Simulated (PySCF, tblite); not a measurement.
Isomers of C3H5O2Si (doublet state), one GFN2-xTB conformer each. Single-point energies are computed at B3LYP/pcH-1 (PySCF, gas phase, no added dispersion term), electronic only. GFN2-xTB treats the open shell by occupation alone, and not every SCF solution was tested for stability.

Question: Rank them by B3LYP/pcH-1 energy, lowest first (kJ/mol).
A. `O=C1O[CH]C[SiH2]1` [radical]
B. `[O:1]=[C:2]1[O:3][CH2:4][CH2:5][SiH:6]1` (doublet state) with O1–C2–O3–C4 169°, C2–O3–C4–C5 27°, O3–C4–C5–Si6 -23°, C4–C5–Si6–C2 12°

Answer: B (0.0), A (28.2).

GFN2-xTB itself gives, in the same order: 0.0, 17.4. Both levels put the same isomer lowest.

Question: What happens when harmonic zero-point energies from GFN2-xTB frequencies are added?

Answer: 
```tsv
SMILES	ZPE (kJ/mol)	electronic (kJ/mol)	with ZPE (kJ/mol)
O=C1OCC[SiH]1	197.3	0.0	0.0
O=C1O[CH]C[SiH2]1	181.7	28.2	12.6
```

The zero-point energies span 15.6 kJ/mol. The order is unchanged.

Wall times with 11 atoms in the input: PySCF (2 runs), 28 to 43 s each. They ran on one thread of AMD EPYC 9B14 or Arm Neoverse V1. The hosts were shared, so the times are rough.
